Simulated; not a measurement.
Species: C9H9B, SMILES `CB1C=Cc2ccccc21` (charge 0, multiplicity 1).

**Question.** Give a relaxed geometry from PBE0-D3(BJ)/def2-SVP.

**Answer.** the end point of this relaxation (outside a Z-matrix the atoms follow the SMILES, hydrogens last).
Bond lengths (Å): C1–B2 1.559, C1–H11 1.101, C1–H12 1.108, C1–H13 1.100, B2–C3 1.576, B2–C10 1.582, C3–C4 1.353, C3–H14 1.093, C4–C5 1.484, C4–H15 1.096, C5–C6 1.383, C5–C10 1.416, C6–C7 1.409, C6–H16 1.093, C7–C8 1.388, C7–H17 1.093, C8–C9 1.409, C8–H18 1.093, C9–C10 1.384, C9–H19 1.094. Bond angles (°): B2–C1–H11 113.1, B2–C1–H12 106.4, B2–C1–H13 114.5, H11–C1–H12 105.7, H11–C1–H13 109.6, H12–C1–H13 106.9, C1–B2–C3 128.2, C1–B2–C10 128.2, C3–B2–C10 103.6, B2–C3–C4 107.7, B2–C3–H14 129.9, C4–C3–H14 122.5, C3–C4–C5 112.6, C3–C4–H15 125.9, C5–C4–H15 121.5, C4–C5–C6 129.0, C4–C5–C10 109.6, C6–C5–C10 121.4, C5–C6–C7 118.6, C5–C6–H16 121.2, C7–C6–H16 120.2, C6–C7–C8 120.8, C6–C7–H17 119.5, C8–C7–H17 119.7, C7–C8–C9 120.1, C7–C8–H18 119.8, C9–C8–H18 120.0, C8–C9–C10 119.9, C8–C9–H19 119.6, C10–C9–H19 120.6, B2–C10–C5 106.5, B2–C10–C9 134.1, C5–C10–C9 119.3.
